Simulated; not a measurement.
Calculated with an electronic-structure code (gas phase, PBE0-D4/def2-TZVP geometries, no zero-point term in ΔE). CCSD(T)/CBS adds triple-zeta CCSD(T) − MP2 to the extrapolated MP2 energy (def2 sets, frozen cores). This one scheme is used for every species. DFT in def2-TZVPP. B3LYP here is the variant with VWN-RPA as its local correlation; programs differ in this. For Ge outer-core shells are correlated without core-valence functions, which leaves a few kJ/mol of doubt a bond. Scalar relativity is left out up to krypton. One conformer a species, not always the lowest.

`N[SiH2][S][GeH2][NH2]` + `C=S` → `[NH2][GeH2][CH]=S` + `N[SiH2]S`  (formal exchange of groups at a Ge–S bond)

`N[SiH2][S][GeH2][NH2]`:

Cartesian coordinates in Å:
```
N -1.064 1.414 0.129
Si 0.570 1.525 -0.409
S 0.989 -0.069 -1.742
Ge 0.010 -1.722 -0.563
N 0.204 -1.605 1.250
H -1.339 1.945 0.942
H -1.805 1.404 -0.556
H 1.384 1.491 0.835
H 0.936 2.748 -1.174
H 0.709 -2.999 -1.047
H -1.492 -1.720 -0.871
H -0.265 -0.795 1.635
H 1.162 -1.616 1.573
```

`C=S`:

Cartesian coordinates in Å:
```
C -0.068 0.085 -0.002
S 0.933 -1.161 0.021
H -1.134 -0.022 0.204
H 0.270 1.098 -0.223
```

`[NH2][GeH2][CH]=S`:

Z-matrix (Å, degrees):
```
Ge
C 1 1.973
N 1 1.839 2 112.5
H 1 1.539 2 108.9 3 117.6
H 1 1.532 2 107.1 3 -119.3
S 2 1.609 1 123.8 3 116.3
H 2 1.095 1 117.4 3 -61.9
H 3 1.011 1 114.6 2 -56.9
H 3 1.010 1 114.9 2 70.4
```

`N[SiH2]S`:

Z-matrix (Å, degrees):
```
Si
S 1 2.151
N 1 1.706 2 111.5
H 1 1.484 2 111.6 3 -117.8
H 1 1.485 2 105.8 3 122.4
H 2 1.343 1 94.3 3 -148.1
H 3 1.006 1 122.1 2 53.2
H 3 1.006 1 120.4 2 -98.6
```

| level | ΔE (kJ/mol) |
| --- | --- |
| PBE-D4 | 79.0 |
| B3LYP-D4 | 80.2 |
| r2SCAN | 78.7 |
| PBE0 | 76.0 |
| CCSD(T)/def2-TZVPP | 78.3 |
| MP2/def2-QZVPP | 79.5 |
| SCS-MP2/def2-QZVPP | 76.2 |
| HF/CBS(def2) | 72.7 |

What does CCSD(T)/CBS give? (Estimate.)

The calculation gave: +76.7 kJ/mol. The listed levels differ from it by 2.3, 3.5, 2.0, -0.7, 1.6, 2.8, -0.5, -4.0 kJ/mol.

Largest T1 diagnostic among the species: 0.016.

In def2-TZVPP, CCSD(T) changes the Hartree–Fock value by +4.0 kJ/mol (the triples alone add +1.8 kJ/mol) and MP2 changes it by +6.7 kJ/mol. The D4 term adds +10.9 kJ/mol with B3LYP and +6.2 kJ/mol with PBE0; it sums over pairs of atoms, weighted by their polarisabilities, and B3LYP, whose exchange is more repulsive, gets the larger term. From PBE to PBE0 (25 % exact exchange), in def2-TZVPP and without D4, ΔE moves by +3.9 kJ/mol.

CCSD(T)/CBS has its own doubt, a few kJ/mol and more with outer-core shells, so smaller differences from it don't rank the levels.

Wall times of runs on species here (4 to 13 atoms): PBE-D4/def2-TZVPP single point (4 runs), 0.7 to 4 s each on 2 to 4 threads, plus one NVIDIA H100 GPU for one of the runs; PBE0-D4/def2-TZVPP single point (4 runs), 0.6 to 2.8 s each on 2 to 4 threads, plus one NVIDIA H100 GPU for one of the runs; MP2/def2-QZVPP single point (3 runs), 5.5 to 18 s each on 2 to 4 threads, plus one NVIDIA H100 GPU for one of the runs; CCSD(T)/def2-QZVPP single point, 19 s on 2 threads; PBE0-D4/def2-TZVP vibrational analysis (2 runs), 12 to 75 s each on 2 threads; PBE0-D4/def2-TZVP relaxation (4 runs), 3.9 to 58 s each on 2 to 4 threads, plus one NVIDIA H100 GPU for one of the runs. They ran on various AMD EPYC and Arm Neoverse processors. The hosts and some GPUs were shared, and the program was a development build.
